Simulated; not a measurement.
C4H12NSi, doublet, at a GFN2-xTB geometry; SC-NEVPT2/STO-3G, CASSCF(5,4).

Here is a job for the program.
Input:
```yaml
crystal:
  periodic: [false, false, false]
  atoms:
    - {symbol: C, position_ang: [2.43871844, -0.03273038, 0.62698450]}
    - {symbol: N, position_ang: [1.17389304, -0.59608104, 0.42952068]}
    - {symbol: Si, position_ang: [-0.31018038, 0.00721612, -0.08041804]}
    - {symbol: C, position_ang: [-0.45132908, 1.86273329, -0.52465029]}
    - {symbol: C, position_ang: [-1.57609457, -0.40529323, 1.30233077]}
    - {symbol: C, position_ang: [-0.83917222, -1.04344448, -1.59731516]}
    - {symbol: H, position_ang: [2.50965608, 1.03917952, 0.40910786]}
    - {symbol: H, position_ang: [3.16636591, -0.57158435, 0.00717930]}
    - {symbol: H, position_ang: [2.74471253, -0.20644597, 1.66630323]}
    - {symbol: H, position_ang: [-1.45277553, 2.14032847, -0.84025295]}
    - {symbol: H, position_ang: [0.22897494, 2.11918980, -1.33230951]}
    - {symbol: H, position_ang: [-0.19303962, 2.48464095, 0.32823559]}
    - {symbol: H, position_ang: [-1.40928059, 0.21397652, 2.17570501]}
    - {symbol: H, position_ang: [-2.58649270, -0.23696455, 0.94762073]}
    - {symbol: H, position_ang: [-1.48184591, -1.44293192, 1.59667881]}
    - {symbol: H, position_ang: [-0.23063582, -0.80669228, -2.46203264]}
    - {symbol: H, position_ang: [-0.72572837, -2.09770561, -1.37849649]}
    - {symbol: H, position_ang: [-1.87737226, -0.85104023, -1.84263008]}
basis:
  gaussian:
    orbitals: STO-3G
correlation: {method: sc_nevpt2, electrons: all, active_space: {window: {electrons: 5, orbitals: 4}}}
magnetization: {spin_polarized: false, initial_magnetization: 1}
```

The log (banner, timings and long lists left out):

```
Functional definition: HF
618 factors; integrals over basis functions are off by at most 3.9e-5 eV
mean field evaluation 1: about -13493.2324 eV, gradient 2.1e1 eV
mean field evaluation 2: about -13493.4768 eV, gradient 2.1e1 eV
mean field evaluation 4: about -13496.2962 eV, gradient 1.7e0 eV
mean field evaluation 8: about -13496.3162 eV, gradient 2.4e-2 eV
mean field evaluation 16: about -13495.3728 eV, gradient 3.3e-4 eV
mean field evaluation 32: about -13496.3156 eV, gradient 2.5e-1 eV
mean field -13496.31618352 eV, -495.9804716125 hartree, gradient 1.9e-6 eV, S^2 0.750000; 6 other end points of the search recorded, 0 dependent functions left out
reference -13496.31618352 eV, -495.9804716125 hartree; 29, 28 occupied and 17, 18 virtual orbitals, 618 factors
state -13496.68649468 eV, -495.9940802967 hartree
state -13496.68649468 eV, -495.9940802967 hartree; corrected -13503.91334974 eV, -496.2596623216 hartree
state -13496.68113959 eV, -495.9938835009 hartree
state -13496.68113959 eV, -495.9938835009 hartree; corrected -13503.95376264 eV, -496.2611474684 hartree
state -13496.68113959 eV, -495.9938835009 hartree; corrected -13503.95376264 eV, -496.2611474684 hartree
WARN: the results are in doubt because another end's mean lies 0.005 eV lower, and its corrected mean 0.040 eV higher
Total energy: -13503.95376264 eV, -496.2611474684 hartree
In doubt: another end's mean lies 0.005 eV lower, and its corrected mean 0.040 eV higher
```
